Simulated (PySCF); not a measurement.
# Broadened absorption spectrum of C4H7ClO2Si

Compound: C₄H₇ClO₂Si.
Atom-mapped SMILES: `[CH3:1][O:2]/[C:3]([SiH3:4])=[CH:5]\[C:6](=[O:7])[Cl:8]` (hydrogens: H9, H10, H11 on C1; H12, H13, H14 on Si4; H15 on C5)

Method used: TDDFT wB97X-D/def2-SVPD, vertical, gas phase, core orbitals frozen in the response in PySCF. Geometry: GFN2-xTB, one conformer, isolated molecule. GFN2-xTB frequencies show an imaginary mode (72i cm⁻¹), so this geometry is no minimum at that level. Torsions of this conformer, `[CH3:1][O:2]/[C:3]([SiH3:4])=[CH:5]\[C:6](=[O:7])[Cl:8]`: C1–O2–C3–Si4 179°, C3–C5–C6–O7 -1°.

Broadening: Gaussians 0.3 eV wide at half height, area fixed by f = 4.319×10⁻⁹ ∫ε dν̃. The cross-section is σ = 3.8235×10⁻²¹ ε cm², given in Mb (10⁻¹⁸ cm²). The width is an assumption, not a result. The curve ends short of the highest state used, and states not computed would add to its high-energy end.

E (eV), σ (Mb) and a bar:
```
     4.09       0.00 
     4.21       0.00 
     4.34       0.04 
     4.47       0.11 
     4.59       0.16 
     4.72       1.63 
     4.84      17.44 ###
     4.97      86.24 #################
     5.09     149.71 ##############################
     5.22      99.99 ####################
     5.35      23.58 #####
     5.47       2.59 #
     5.60       0.67 
     5.72       0.97 
     5.85       0.61 
     5.97       0.20 
     6.10       0.65 
     6.23       3.15 #
     6.35       5.46 #
     6.48       3.77 #
     6.60       1.90 
     6.73       2.84 #
     6.85       3.04 #
     6.98       1.24
```

Q: Locate the maxima and give the states behind the curve.

A: 243 nm (5.11 eV), ε about 39000, made up of S2 (100%); 217 nm (5.73 eV), ε about 250, made up of S3 (100%); 195 nm (6.36 eV), ε about 1400, made up of S4 (96%); 182 nm (6.80 eV), ε about 850, made up of S6 (100%) (ε in L mol⁻¹ cm⁻¹; maxima over ε = 5, shares over 10%). The states used: S1 4.54 eV (f 0.0004); S2 5.10 eV (f 0.438); S3 5.73 eV (f 0.0028); S4 6.36 eV (f 0.015); S5 6.38 eV (f 0.0006); S6 6.80 eV (f 0.0095); S7 7.54 eV (f 0.0014); S8 7.58 eV (f 0.0054).

Q: Does any computed singlet lie in the visible range?

A: No computed singlet lies in the visible range (380 to 750 nm); the lowest, at 273 nm, stands 1.28 eV above its violet end (3.26 eV).

Q: What would ε be at 5.11 eV, the highest of these maxima, with half the width (0.15 eV)?

A: About 78500 L mol⁻¹ cm⁻¹ against 39400, a factor of about 1.99; a lone state at its own centre would give exactly 2.

Q: Coming from long wavelengths, where does ε first pass 100 L mol⁻¹ cm⁻¹?

A: At about 266 nm (4.66 eV), 0.12 eV above S1.

Cost: the TDDFT wB97X-D/def2-SVPD run behind this (15 atoms in its input) took 54 s on one thread of Arm Neoverse V1, with a peak memory of 1 GiB. The host was shared, so the time is rough.
